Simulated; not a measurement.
Reactions of CH$_{5}$ClO$_{2}$Si$_{2}$ (`O=C[SiH](Cl)O[SiH3]`).

Calculated with an electronic-structure code (gas phase, PBE0-D4/def2-TZVP geometries, no zero-point term in ΔE). CCSD(T)/CBS is the MP2 limit (def2-TZVPP, def2-QZVPP) plus CCSD(T) − MP2 in def2-TZVPP, frozen cores. This one scheme is used for every species. Elements past krypton have def2 core potentials. For In outer-core shells are correlated without core-valence functions, which leaves a few kJ/mol of doubt a bond. One conformer a species, not always the lowest.

Task: Order these by ΔE at CCSD(T)/CBS, lowest first. (Estimate.)
A. `O=C[SiH](Cl)O[SiH3]` + `N[SiH](Cl)CCl` → `[SiH3]O[SiH](Cl)Cl` + `N[SiH](C=O)CCl`
B. `O=C[SiH](Cl)O[SiH3]` + `[F][InH][SH]` → `O=C[SiH2]Cl` + `[F][In]([SH])[O][SiH3]`
C. `O=C[SiH](Cl)O[SiH3]` + `CBF` → `F[SiH](Cl)O[SiH3]` + `CBC=O`
D. `O=C[SiH](Cl)O[SiH3]` + `C[SiH2]Cl` → `[SiH3]C[SiH2]Cl` + `O=C[SiH](O)Cl`

Result: C (-16.4 kJ/mol), A (+6.6 kJ/mol), B (+91.2 kJ/mol), D (+100.7 kJ/mol).

Largest T1 diagnostic: 0.016, for `CBC=O`.

Wall-clock times of runs on species here: PBE0-D4/def2-TZVP vibrational analysis (12 runs), 48 s to 5.1 min each. They ran on 2 to 4 threads of various AMD EPYC, Arm Neoverse and Intel Xeon processors (where recorded). Some shared hosts; development build.
